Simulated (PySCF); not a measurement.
These compounds are isomers of formula C$_{4}$H$_{10}$OSi$_{2}$.

A. `C(/CC=O)=C/[SiH2][SiH3]`
B. `C=CO/C([SiH3])=C\[SiH3]`
C. `[SiH3][SiH2]O[C@]12C[C@H]1C2`
D. SMILES OCCC1=C[SiH2][SiH2]1

Spectrum 1. ¹H NMR (400 MHz, computed): δ 5.10 (q, 2H), 3.44 (t, 3H), 2.07 (m, 1H), 1.97 (m, 2H), 0.75 (m, 2H). ¹³C{¹H} NMR (computed): δ 55.2 (C), 34.6 (CH2), 3.0 (CH).

Spectrum 2. ¹H NMR (400 MHz, computed): δ 9.59 (t, 1H), 6.59 (m, 1H), 6.34 (m, 1H), 4.43 (m, 2H), 3.48 (t, 3H), 3.21 (m, 2H). ¹³C{¹H} NMR (computed): δ 199.7 (CH), 148.7 (CH), 133.4 (CH), 53.6 (CH2).

Spectrum 3. ¹H NMR (400 MHz, computed): δ 6.87 (m, 1H), 5.61 (q, 1H), 5.06 (m, 1H), 4.52 (m, 1H), 4.33 (s, 3H), 4.17 (d, 3H). ¹³C{¹H} NMR (computed): δ 174.2 (C), 155.8 (CH), 122.0 (CH), 97.4 (CH2).

Spectrum 4. ¹H NMR (400 MHz, computed): δ 7.11 (t, 1H), 4.77 (m, 2H), 4.73 (m, 2H), 3.80 (t, 2H), 2.51 (t, 2H), 1.09 (br s, 1H). ¹³C{¹H} NMR (computed): δ 184.9 (C), 160.8 (CH), 61.6 (CH2), 48.3 (CH2).

- geometry: GFN2-xTB
- GIAO PBE0/pcSseg-1 shieldings
- code: PySCF
- non-relativistic Hamiltonian, a single conformation, in vacuum, rapidly exchanging positions averaged

Scale: TMS for ¹H and ¹³C (reference shieldings calculated alike). Where no couplings were computed, multiplicities follow the n + 1 count of equivalent neighbours, and m marks all less simple cases (inequivalent or close neighbours, rings, F or P nearby). Shifts are as computed. Against solution values, carbons near 30 ppm lie about +3 ppm off and those near 130 ppm about +5 ppm. Of 1211 compounds with measured shifts, 218 miss one by over three times the rms of a fit or turn the order of signals round; such compounds aren't used in these exercises. OH and NH positions are gas-phase values without hydrogen bonding to other molecules.

Question: Match each spectrum to its structure.

Answer: 1–C, 2–A, 3–B, 4–D.

- Spectrum 1 (C): 3 ¹³C signals; δC 55.2 is a three-membered-ring carbon; δC 34.6 is a three-membered-ring carbon.
- Spectrum 2 (A): 4 ¹³C signals; δC 199.7 is an aldehyde carbonyl carbon; δC 148.7 is an alkene CH.
- Spectrum 3 (B): 4 ¹³C signals; δC 174.2 is an alkene carbon bearing oxygen; δC 155.8 is an alkene carbon bearing oxygen.
- Spectrum 4 (D): 4 ¹³C signals; δC 160.8 is an alkene CH; δC 61.6 is an sp3 CH2 bonded to O.

Time and hardware: 4 timed runs behind this (PBE0/pcSseg-1 NMR shielding; inputs of 17 atoms) took 25 to 52 s of wall time each, on one thread of various Arm Neoverse processors. The hosts were shared with other jobs.
